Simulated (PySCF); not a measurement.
C₈H₁₂ (charge +1 and doublet state).
Structure used (GFN2-xTB), in Å, numbered top down from 1:
```
atom  x, y, z in Å
C1    -2.1057   -1.0401    0.4951
C2    -1.2363    0.0024   -0.0782
C3    -1.8919    1.1804   -0.6726
C4     0.1517   -0.1130   -0.0639
C5     0.9030   -1.2073    0.4377
C6     2.2380   -0.9785    0.2839
C7     2.4928    0.3281   -0.3389
C8     1.1024    0.9130   -0.5926
H9    -3.0659   -0.6262    0.7966
H10   -2.3178   -1.7886   -0.2760
H11   -1.6496   -1.5638    1.3309
H12   -2.0022    1.9525    0.0962
H13   -2.8974    0.9389   -1.0116
H14   -1.3196    1.6221   -1.4843
H15    0.4821   -2.0976    0.8679
H16    3.0247   -1.6538    0.5729
H17    3.1057    0.9589    0.3136
H18    3.0827    0.2165   -1.2546
H19    0.9343    1.0922   -1.6575
H20    0.9638    1.8747   -0.0928
```

The hyperfine couplings belong to this conformer and change with its torsions.

As a line formula: `C[C+](C)[C]1C=CCC1` [radical] (charge +1).

Computed, not measured: UKS B3LYP, pcH-1 on C H, non-relativistic, mean-field spin-orbit, GIAO in PySCF 2.14.0. Geometry: GFN2-xTB, one conformer, isolated ion. GFN2-xTB frequencies show an imaginary mode (31i cm⁻¹), so this geometry is no minimum at that level. The geometry wasn't refined by DFT: couplings that depend on bond lengths, twists or pyramidal angles can differ widely from those at the functional's own minimum, by a factor of two or more for some ions and for spin on atoms past the first row. The SCF solution wasn't tested for stability.

**Question.** Where do the isotropic ENDOR lines of H17/H18, H9/H10/H11, H12/H13/H14, H19/H20, H16 and H15 fall at 338.4 mT, to first order?

**Answer.** ν± = |νn ± a/2|, one line for each electron-spin manifold; νn = |g_N| × 7.62259 MHz/T × B.

| nuclei | isotope | g_N | νn (MHz) | a_iso (MHz) | lower line (MHz) | upper line (MHz) |
| --- | --- | --- | --- | --- | --- | --- |
| H17/H18 | 1H | 5.5857 | 14.41 | 75.87 | 23.53 | 52.34 |
| H9/H10/H11 | 1H | 5.5857 | 14.41 | 46.00 | 8.59 | 37.41 |
| H12/H13/H14 | 1H | 5.5857 | 14.41 | 45.41 | 8.30 | 37.11 |
| H19/H20 | 1H | 5.5857 | 14.41 | 40.78 | 5.98 | 34.80 |
| H16 | 1H | 5.5857 | 14.41 | -21.29 | 3.76 | 25.05 |
| H15 | 1H | 5.5857 | 14.41 | -2.42 | 13.20 | 15.62 |

**Question.** Which pairs are centred on the nuclear Larmor frequency, and which on half the coupling?

**Answer.** Centred on νn, since |a| < 2νn: H16 and H15. Centred on |a|/2 and split by 2νn: H17/H18, H9/H10/H11, H12/H13/H14 and H19/H20.

**Question.** At what field would the lower line of H12/H13/H14 fall to zero frequency?

**Answer.** Where νn = |a|/2, that is B = 22.71 MHz/(5.5857 × 7.62259 MHz/T) = 533 mT, as far as first order holds there.

Class means assume fast exchange of nuclei equivalent by connectivity; if that motion is slow, each nucleus keeps its own coupling. C1 and C3, with what hangs on them, aren't averaged: C2 is flat or nearly so (angle sum 360°), and its turn about the short C2–C4 bond (1.39 Å) is taken as slow. The three 1H nuclei of mean +46.0 MHz run from 20.1 to 95.3 MHz in the frozen geometry. The three 1H nuclei of mean +45.4 MHz run from 21.0 to 93.8 MHz in the frozen geometry.

The SMILES draws the unpaired electron on C4; the largest computed Mulliken spin population is on C2 (0.43 against 0.16).

Run time: the PySCF run behind this (20 atoms in its input) took 2.4 min of wall time on one thread of Intel Xeon at 2.7 GHz, with a peak memory of 0.98 GiB. The host was shared with other jobs, which can slow a run.
